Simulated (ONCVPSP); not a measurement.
gallium (Ga): ONCV pseudisation with PBE, fully relativistic reference atom.

The input file (ONCVPSP 4.0.1):

```
# ATOM AND REFERENCE CONFIGURATION
# atsym  z   nc   nv     iexc    psfile
  Ga 31.00    3    5        4      upf
#
#   n    l    f
    1    0    2.00
    2    0    2.00
    2    1    6.00
    3    0    2.00
    3    1    6.00
    3    2   10.00
    4    0    2.00
    4    1    1.00
#
# PSEUDOPOTENTIAL AND OPTIMIZATION
# lmax
    3
#
#   l,   rc,      ep,       ncon, nbas, qcut
    0    0.95    0.00    4    7   16.50
    1    1.40    0.00    3    6   12.50
    2    1.20    0.00    4    9   14.40
    3    1.30    0.14    4    9    8.70
#
# LOCAL POTENTIAL
# lloc, lpopt,  rc(5),   dvloc0
    4    2    0.75    2.00
#
# VANDERBILT-KLEINMAN-BYLANDER PROJECTORs
# l, nproj, debl
    0    2    1.20
    1    2    2.20
    2    2    1.30
    3    2    2.40
#
# MODEL CORE CHARGE
# icmod, fcfact, rcfact
    1    0.60    0.00
#
# LOG DERIVATIVE ANALYSIS
# epsh1, epsh2, depsh
   -7.00    5.00    0.04
#
# OUTPUT GRID
# rlmax, drl
    6.00    0.01
#
# TEST CONFIGURATIONS
# ncnf
    4
# nvcnf
#   n    l    f
    5
    3    0    2.00
    3    1    6.00
    3    2   10.00
    4    0    2.00
    4    1    0.00
#
    5
    3    0    2.00
    3    1    6.00
    3    2   10.00
    4    0    1.00
    4    1    0.00
#
    5
    3    0    2.00
    3    1    6.00
    3    2   10.00
    4    0    0.00
    4    1    0.00
#
    5
    3    0    2.00
    3    1    6.00
    3    2    9.00
    4    0    2.00
    4    1    2.00
#
```

Command:

```bash
oncvpspr.x < Ga.dat > Ga.out
```

Resulting log (shortened: citation, most of the input echo, consistency checks and plot data are left out):

```
ONCVPSP  (Optimized Norm-Conservinng Vanderbilt PSeudopotential)
relativistic version 4.0.1

#   n    l    f        energy (Ha)
    1    0    2.00    -3.7583740D+02
    2    0    2.00    -4.6371650D+01
    2    1    6.00    -4.0032105D+01    -4.1048379D+01
    3    0    2.00    -5.4418276D+00
    3    1    6.00    -3.5884777D+00    -3.7217216D+00
    3    2   10.00    -6.9699814D-01    -7.1395769D-01
    4    0    2.00    -3.2880775D-01
    4    1    1.00    -9.3403228D-02    -9.7652274D-02

Reference configufation results
  iterations    32
  all-electron total energy (Ha)   -1.94401869D+03

Begin loop to  construct optimized pseudo wave functions
and semi-local pseudopoentials for all angular momenta

Calculating optimized projector #   1

 for l=   0

    Fraction of norm inside rc  0.888247
    Optimizing pswf for qcut=  16.49 a_B^-1,  ecut= 135.93 Ha
    Residual kinetic energy error=  1.06D-07 Ha

    Energy error per electron        Cutoff
         Ha          eV             Ha
         0.01000     0.27211       66.76
         0.00100     0.02721       84.99
         0.00010     0.00272      100.32
         0.00001     0.00027      112.84

Calculating optimized projector #   2

 for l=   0

    Fraction of norm inside rc  0.032997
    Optimizing pswf for qcut=  16.49 a_B^-1,  ecut= 135.93 Ha
    Residual kinetic energy error=  1.14D-08 Ha

    Energy error per electron        Cutoff
         Ha          eV             Ha
         0.01000     0.27211       47.20
         0.00100     0.02721       69.92
         0.00010     0.00272       88.38
         0.00001     0.00027      103.72

Calculating optimized projector #   1

 for l=   1

    Fraction of norm inside rc  0.980541
    Optimizing pswf for qcut=  12.50 a_B^-1,  ecut=  78.12 Ha
    Residual kinetic energy error=  3.75D-08 Ha

    Energy error per electron        Cutoff
         Ha          eV             Ha
         0.01000     0.27211       35.36
         0.00100     0.02721       43.23
         0.00010     0.00272       49.71
         0.00001     0.00027       54.76

Calculating optimized projector #   2

 for l=   1

    Fraction of norm inside rc  0.037356
    Optimizing pswf for qcut=  12.50 a_B^-1,  ecut=  78.12 Ha
    Residual kinetic energy error=  1.71D-10 Ha

    Energy error per electron        Cutoff
         Ha          eV             Ha
         0.01000     0.27211       24.28
         0.00100     0.02721       35.34
         0.00010     0.00272       45.01
         0.00001     0.00027       53.24

Calculating optimized projector #   1

 for l=   1

    Fraction of norm inside rc  0.982622
    Optimizing pswf for qcut=  12.50 a_B^-1,  ecut=  78.12 Ha
    Residual kinetic energy error=  4.43D-08 Ha

    Energy error per electron        Cutoff
         Ha          eV             Ha
         0.01000     0.27211       35.82
         0.00100     0.02721       43.62
         0.00010     0.00272       50.12
         0.00001     0.00027       55.08

Calculating optimized projector #   2

 for l=   1

    Fraction of norm inside rc  0.040586
    Optimizing pswf for qcut=  12.50 a_B^-1,  ecut=  78.12 Ha
    Residual kinetic energy error=  2.67D-10 Ha

    Energy error per electron        Cutoff
         Ha          eV             Ha
         0.01000     0.27211       25.06
         0.00100     0.02721       36.26
         0.00010     0.00272       45.63
         0.00001     0.00027       54.06

   Wellstate for l =  2  n =  4 kap= -3
     eigenvalue =   0.6030
     asymptotic potential =   1.1030
     half-point radius =  3.6320

Calculating optimized projector #   1

 for l=   2

    Fraction of norm inside rc  0.839155
    Optimizing pswf for qcut=  14.41 a_B^-1,  ecut= 103.85 Ha
    Residual kinetic energy error=  3.52D-07 Ha

    Energy error per electron        Cutoff
         Ha          eV             Ha
         0.01000     0.27211       66.48
         0.00100     0.02721       77.88
         0.00010     0.00272       87.14
         0.00001     0.00027       94.11

Calculating optimized projector #   2

 for l=   2

    Fraction of norm inside rc  0.055734
    Optimizing pswf for qcut=  14.41 a_B^-1,  ecut= 103.85 Ha
    Residual kinetic energy error=  1.58D-07 Ha

    Energy error per electron        Cutoff
         Ha          eV             Ha
         0.01000     0.27211       55.94
         0.00100     0.02721       70.59
         0.00010     0.00272       82.16
         0.00001     0.00027       91.30

   Wellstate for l =  2  n =  4 kap=  2
     eigenvalue =   0.5860

Calculating optimized projector #   1

 for l=   2

    Fraction of norm inside rc  0.842974
    Optimizing pswf for qcut=  14.41 a_B^-1,  ecut= 103.85 Ha
    Residual kinetic energy error=  3.56D-07 Ha

    Energy error per electron        Cutoff
         Ha          eV             Ha
         0.01000     0.27211       66.60
         0.00100     0.02721       78.00
         0.00010     0.00272       87.23
         0.00001     0.00027       94.20

Calculating optimized projector #   2

 for l=   2

    Fraction of norm inside rc  0.054772
    Optimizing pswf for qcut=  14.41 a_B^-1,  ecut= 103.85 Ha
    Residual kinetic energy error=  1.63D-07 Ha

    Energy error per electron        Cutoff
         Ha          eV             Ha
         0.01000     0.27211       56.00
         0.00100     0.02721       70.66
         0.00010     0.00272       82.23
         0.00001     0.00027       91.36

   Wellstate for l =  3  n =  4 kap= -4
     eigenvalue =   0.1400
     asymptotic potential =   0.6400
     half-point radius = 18.6248

   Wellstate for l =  3  n =  5 kap= -4
     eigenvalue =   2.5400
     asymptotic potential =   3.0400
     half-point radius =  3.4585

Calculating optimized projector #   1

 for l=   3

    Fraction of norm inside rc  0.000008
    Optimizing pswf for qcut=   8.71 a_B^-1,  ecut=  37.91 Ha
    Residual kinetic energy error=  2.54D-09 Ha

    Energy error per electron        Cutoff
         Ha          eV             Ha
         0.01000     0.27211        0.27
         0.00100     0.02721        0.55
         0.00010     0.00272        1.40
         0.00001     0.00027        3.95

Calculating optimized projector #   2

 for l=   3

    Fraction of norm inside rc  0.061265
    Optimizing pswf for qcut=   8.71 a_B^-1,  ecut=  37.91 Ha
    Residual kinetic energy error=  1.06D-04 Ha

    Energy error per electron        Cutoff
         Ha          eV             Ha
         0.01000     0.27211       17.19
         0.00100     0.02721       28.94
         0.00010     0.00272       38.05
         0.00001     0.00027       65.48

   Wellstate for l =  3  n =  4 kap=  3
     eigenvalue =   0.1400

   Wellstate for l =  3  n =  5 kap=  3
     eigenvalue =   2.5400

Calculating optimized projector #   1

 for l=   3

    Fraction of norm inside rc  0.000008
    Optimizing pswf for qcut=   8.71 a_B^-1,  ecut=  37.91 Ha
    Residual kinetic energy error=  2.55D-09 Ha

    Energy error per electron        Cutoff
         Ha          eV             Ha
         0.01000     0.27211        0.27
         0.00100     0.02721        0.55
         0.00010     0.00272        1.40
         0.00001     0.00027        3.96

Calculating optimized projector #   2

 for l=   3

    Fraction of norm inside rc  0.061316
    Optimizing pswf for qcut=   8.71 a_B^-1,  ecut=  37.91 Ha
    Residual kinetic energy error=  1.07D-04 Ha

    Energy error per electron        Cutoff
         Ha          eV             Ha
         0.01000     0.27211       17.21
         0.00100     0.02721       28.96
         0.00010     0.00272       38.08
         0.00001     0.00027       65.55

Construct Vanderbilt / Kleinmman-Bylander projectors

B matrix Hermiticity error, ll=  0  kap= -1
   1   2    7.8467D-04

  Orthonormal projector coefficients  2.3191E+01 -6.9190E-01

B matrix Hermiticity error, ll=  1  kap= -2
   1   2    2.9931D-04

  Orthonormal projector coefficients -2.8569E+00 -4.8042E-01

B matrix Hermiticity error, ll=  1  kap=  1
   1   2    3.2021D-04

  Orthonormal projector coefficients -3.1387E+00 -5.7426E-01

B matrix Hermiticity error, ll=  2  kap= -3
   1   2    1.5454D-04

  Orthonormal projector coefficients -1.5515E+01 -3.6159E+00

B matrix Hermiticity error, ll=  2  kap=  2
   1   2    1.5622D-04

  Orthonormal projector coefficients -1.5578E+01 -3.6422E+00

B matrix Hermiticity error, ll=  3  kap= -4
   1   2    3.0032D-07

  Orthonormal projector coefficients -6.4566E+00 -1.3601E+00

B matrix Hermiticity error, ll=  3  kap=  3
   1   2    3.0048D-07

  Orthonormal projector coefficients -6.3696E+00 -1.3516E+00

 Orthonormal scalar projector coefficients, l =  1
 -2.9505E+00 -5.1126E-01 -6.0821E-04 -1.5041E-04

 Orthonormal spin-orbit projector coefficients, l =  1
  1.9883E-01  6.5133E-02 -8.5043E-03 -5.0117E-03

 Orthonormal scalar projector coefficients, l =  2
 -1.5540E+01 -3.6264E+00 -5.6209E-07 -1.2341E-07

 Orthonormal spin-orbit projector coefficients, l =  2
  2.5464E-02  1.0493E-02 -2.0843E-04 -3.1199E-05

 Orthonormal scalar projector coefficients, l =  3
 -6.4193E+00 -1.3565E+00 -4.9460E-06 -1.4426E-06

 Orthonormal spin-orbit projector coefficients, l =  3
 -2.8160E-02  1.5488E-03 -8.7543E-04  1.8080E-04

Model core correction analysis
  based on d2Exc/dn_idn_j

d2excae - all-electron derivatives

   -3.377956D-02   -3.146923D-02   -2.426662D-02   -1.525393D-03
   -6.072726D-04
   -3.147580D-02   -3.062898D-02   -2.391530D-02   -1.575992D-03
   -6.188605D-04
   -2.432287D-02   -2.398223D-02   -2.259581D-02   -1.775751D-03
   -5.781474D-04
   -1.711855D-03   -1.851419D-03   -2.235617D-03   -8.846510D-04
   -2.090298D-04
   -6.756916D-04   -7.218519D-04   -7.635152D-04   -2.642690D-04
   -6.709073D-05

d2excps - pseudofunction derivatives with no core correction

   -4.555100D-02   -4.283678D-02   -3.545011D-02   -2.215541D-03
   -9.167452D-04
   -4.284664D-02   -4.076929D-02   -3.435999D-02   -2.184269D-03
   -8.426407D-04
   -3.553477D-02   -3.446068D-02   -3.077596D-02   -2.338656D-03
   -7.649823D-04
   -2.495853D-03   -2.598320D-03   -3.030008D-03   -1.112286D-03
   -2.526496D-04
   -1.019624D-03   -9.975049D-04   -1.043734D-03   -3.357690D-04
   -8.210672D-05

rms 2nd derivative error    6.449715E-03

Polynomial model core charge

d2excps - pseudofunction derivatives with core correction

   -4.277804D-02   -4.041475D-02   -3.471637D-02   -1.992258D-03
   -8.173866D-04
   -4.042463D-02   -3.874179D-02   -3.374212D-02   -1.989090D-03
   -7.591633D-04
   -3.480096D-02   -3.384277D-02   -3.058355D-02   -2.275199D-03
   -7.381853D-04
   -2.272555D-03   -2.403129D-03   -2.966550D-03   -1.094875D-03
   -2.448667D-04
   -9.202605D-04   -9.140224D-04   -1.016937D-03   -3.279861D-04
   -7.875568D-05

rms 2nd derivative error    5.605617E-03

Pseudoatom total energy -252.756347

Diagnostic tests using Vanderbilt-Kleinman-Bylander pseudopotentials
  relativistic with J = L +/- 1/2 projectors

   l  kap   rcore       rmatch      e in        delta e    norm test   slope test

   0  -1   0.9552101   0.9842123  -5.4418276  -0.0000354   1.0003022   1.0003003
   0  -1   0.9552101   0.9842123  -0.3288078   0.0000143   1.0000768   1.0000852

   1  -2   1.4007791   1.4433098  -3.5884777  -0.0000097   1.0002869   1.0002710
   1   1   1.4007791   1.4433098  -3.7217216  -0.0000076   1.0002989   1.0002748
   1  -2   1.4007791   1.4433098  -0.0934032   0.0000016   1.0000256   1.0000210
   1   1   1.4007791   1.4433098  -0.0976523   0.0000082   1.0000601   1.0000550

   2  -3   1.2062023   1.2428252  -0.6969981  -0.0000148   1.0001736   1.0002130
   2   2   1.2062023   1.2428252  -0.7139577   0.0000003   1.0001902   1.0001770
   2  -3   1.2062023   1.2428252   0.6030019   0.0000019   1.0003302   1.0003302
   2   2   1.2062023   1.2428252   0.6011622   0.0000037   1.0003293   1.0003293

   3  -4   1.3037487   1.3433333   0.1400000   0.0000301   1.0000552   1.0000552
   3   3   1.3037487   1.3433333   0.1399996   0.0000613   1.0000574   1.0000574
   3  -4   1.3037487   1.3433333   2.5400000   0.0000879   1.0001317   1.0001317
   3   3   1.3037487   1.3433333   2.5399007   0.0001093   1.0001332   1.0001332

Diagnostic tests using Vanderbilt-Kleinman-Bylander pseudopotentials
  relativistic with scalar and spin-orbit non-local projectors

   l  kap   rcore       rmatch      e in        delta e    norm test   slope test

   0  -1   0.9552101   0.9842123  -5.4418276  -0.0000354   1.0003022   1.0003003
   0  -1   0.9552101   0.9842123  -0.3288078   0.0000143   1.0000768   1.0000852

   1  -2   1.4007791   1.4433098  -3.5884777  -0.0000094   1.0002864   1.0002706
   1   1   1.4007791   1.4433098  -3.7217216  -0.0000073   1.0002984   1.0002743
   1  -2   1.4007791   1.4433098  -0.0934032   0.0000020   1.0000298   1.0000204
   1   1   1.4007791   1.4433098  -0.0976523   0.0000086   1.0000643   1.0000542

   2  -3   1.2062023   1.2428252  -0.6969981  -0.0000148   1.0001736   1.0002131
   2   2   1.2062023   1.2428252  -0.7139577   0.0000004   1.0001902   1.0001771
   2  -3   1.2062023   1.2428252   0.6030019   0.0000019   1.0003302   1.0003302
   2   2   1.2062023   1.2428252   0.6011622   0.0000038   1.0003294   1.0003294

   3  -4   1.3037487   1.3433333   0.1400000   0.0000326   1.0000552   1.0000552
   3   3   1.3037487   1.3433333   0.1399996   0.0000639   1.0000573   1.0000573
   3  -4   1.3037487   1.3433333   2.5400000   0.0000908   1.0001316   1.0001316
   3   3   1.3037487   1.3433333   2.5399007   0.0001123   1.0001332   1.0001332

Ghost test for J = L + 1/2

 Testing for bound ghosts
   n   l    E NL Schr. Eq   E Basis Diag.   E Cutoff

   1   0       -5.441863       -5.441839    207.55
   2   0       -0.328793        0.033602    207.55

   2   1       -3.588487       -3.588436     80.08
   3   1       -0.093402        0.043280     80.08

   3   2       -0.697013       -0.695540    304.96

 Testing for highly-localized positive-energy ghosts
       l    <radius>/rc     E Basis Diag.   E Cutoff

Ghost test for J = L - 1/2

 Testing for bound ghosts
   n   l    E NL Schr. Eq   E Basis Diag.   E Cutoff

   1   0       -5.441863       -5.441839    207.55
   2   0       -0.328793        0.033602    207.55

   2   1       -3.721729       -3.721678     80.08
   3   1       -0.097644        0.033234     80.08

   3   2       -0.713957       -0.712580    304.96

 Testing for highly-localized positive-energy ghosts
       l    <radius>/rc     E Basis Diag.   E Cutoff

Test configuration 0

   n   l kap    f        eae           eps        diff
   1   0  -1  2.0000 -375.83739616
   2   0  -1  2.0000  -46.37164961
   2   1  -2  4.0000  -40.03210538
   2   1   1  2.0000  -41.04837944
   3   0  -1  2.0000   -5.44182761   -5.44186299   -3.54E-05
   3   1  -2  4.0000   -3.58847768   -3.58848742   -9.74E-06
   3   1   1  2.0000   -3.72172165   -3.72172923   -7.58E-06
   3   2  -3  6.0000   -0.69699814   -0.69701297   -1.48E-05
   3   2   2  4.0000   -0.71395769   -0.71395735    3.43E-07
   4   0  -1  2.0000   -0.32880775   -0.32879344    1.43E-05
   4   1  -2  0.6667   -0.09340323   -0.09340158    1.65E-06
   4   1   1  0.3333   -0.09765227   -0.09764408    8.20E-06

    Total energies and differences
      AE_ref= -1.94401869E+03  AE_tst= -1.94401869E+03  dif=  0.00E+00
      PS_ref= -2.52756347E+02  PS_tst= -2.52756347E+02  dif= -6.01E-11
      PSP excitation error=  6.01E-11

Test configuration 1

   n   l kap    f        eae           eps        diff
   1   0  -1  2.0000 -376.14403007
   2   0  -1  2.0000  -46.67553826
   2   1  -2  4.0000  -40.33632395
   2   1   1  2.0000  -41.35263856
   3   0  -1  2.0000   -5.74614309   -5.74618905   -4.60E-05
   3   1  -2  4.0000   -3.89294633   -3.89296150   -1.52E-05
   3   1   1  2.0000   -4.02615080   -4.02617293   -2.21E-05
   3   2  -3  6.0000   -1.00082861   -1.00092716   -9.86E-05
   3   2   2  4.0000   -1.01781826   -1.01790420   -8.59E-05
   4   0  -1  2.0000   -0.60013213   -0.60009940    3.27E-05
   4   1  -2  0.0000   -0.33119982   -0.33119982    0.00E+00
   4   1   1  0.0000   -0.33743305   -0.33743305    0.00E+00

    Total energies and differences
      AE_ref= -1.94401869E+03  AE_tst= -1.94380960E+03  dif=  2.09E-01
      PS_ref= -2.52756347E+02  PS_tst= -2.52547256E+02  dif=  2.09E-01
      PSP excitation error=  8.16E-06

Test configuration 2

   n   l kap    f        eae           eps        diff
   1   0  -1  2.0000 -376.59336934
   2   0  -1  2.0000  -47.11470328
   2   1  -2  4.0000  -40.77628681
   2   1   1  2.0000  -41.79272008
   3   0  -1  2.0000   -6.18902374   -6.18916723   -1.43E-04
   3   1  -2  4.0000   -4.33584746   -4.33601692   -1.69E-04
   3   1   1  2.0000   -4.46897792   -4.46921590   -2.38E-04
   3   2  -3  6.0000   -1.43936175   -1.43994142   -5.80E-04
   3   2   2  4.0000   -1.45648630   -1.45706953   -5.83E-04
   4   0  -1  1.0000   -0.95794438   -0.95783634    1.08E-04
   4   1  -2  0.0000   -0.64898527   -0.64898527    0.00E+00
   4   1   1  0.0000   -0.65772283   -0.65772283    0.00E+00

    Total energies and differences
      AE_ref= -1.94401869E+03  AE_tst= -1.94303314E+03  dif=  9.86E-01
      PS_ref= -2.52756347E+02  PS_tst= -2.51770867E+02  dif=  9.85E-01
      PSP excitation error=  7.66E-05

Test configuration 3

psatom_r: WARNING lschvkbb convergence error n,l,kap,iter=   3   1  -2

ea(ii),et,emin,emax -1.016999E-01 -1.118699E-01 -1.118699E-01 -1.118699E-01
run_config_r: WARNING for fully non-local PS atom,
 WARNING no output for configuration 4

Test configuration 4

   n   l kap    f        eae           eps        diff
   1   0  -1  2.0000 -376.21910441
   2   0  -1  2.0000  -46.78930951
   2   1  -2  4.0000  -40.44659037
   2   1   1  2.0000  -41.46244592
   3   0  -1  2.0000   -5.80335776   -5.80307361    2.84E-04
   3   1  -2  4.0000   -3.94123248   -3.93915425    2.08E-03
   3   1   1  2.0000   -4.07707467   -4.07452811    2.55E-03
   3   2  -3  5.4000   -1.02374824   -1.01856389    5.18E-03
   3   2   2  3.6000   -1.04196961   -1.03663754    5.33E-03
   4   0  -1  2.0000   -0.41706079   -0.41727788   -2.17E-04
   4   1  -2  1.3333   -0.14081231   -0.14083340   -2.11E-05
   4   1   1  0.6667   -0.14708318   -0.14710735   -2.42E-05

    Total energies and differences
      AE_ref= -1.94401869E+03  AE_tst= -1.94327226E+03  dif=  7.46E-01
      PS_ref= -2.52756347E+02  PS_tst= -2.52012116E+02  dif=  7.44E-01
      PSP excitation error=  2.20E-03
```

The run took about 6.5 s on one core of a shared server CPU.
